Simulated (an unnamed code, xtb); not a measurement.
Pulling on the B1–H2 bond in BF2H (SMILES FBF) (multiplicity 1 held, fragments rigid). Energies count from the point at 1.187 Å.
Geometry at that point (charge 0, multiplicity 1):
```tsv
atom	x (Å)	y (Å)	z (Å)
B	-0.2354	-0.3854	0.0819
H	-0.8442	-1.3818	0.2937
F	0.8992	-0.1388	0.7049
F	-0.6746	0.5064	-0.7830
```

Restricted levels (R-, RO-) in cc, def2 and unpolarised 6-31G sets keep to the state of the molecule at rest. Levels need not reach the same state.

Frozen-core correlation.

Run with the unnamed code; xtb for the GFN methods. Each number belongs to the level named beside it. The GFN methods have no spin term and hold the electronic entropy of 300 K.

Problem. One of these levels gives 544.2 kJ/mol for the energy at R = 3.798 Å. Name it.
(A) R-MP2/cc-pVDZ
(B) GFN2-xTB
(C) R-CCSD(T)/cc-pVDZ

Solution. B, GFN2-xTB. The others give 606.2 (R-MP2/cc-pVDZ), 441.2 (R-CCSD(T)/cc-pVDZ). This far out the bond is all but broken and restricted coupled cluster, like restricted MP2, ends too high or turns over: that is a failure of the method, and neither value is the bond's true energy.

Doubts at one or more of the structures used: a restricted determinant that unrestricted orbitals would lower (R-MP2/cc-pVDZ, R-CCSD(T)/cc-pVDZ); other coupled-cluster roots lie near (R-CCSD(T)/cc-pVDZ).
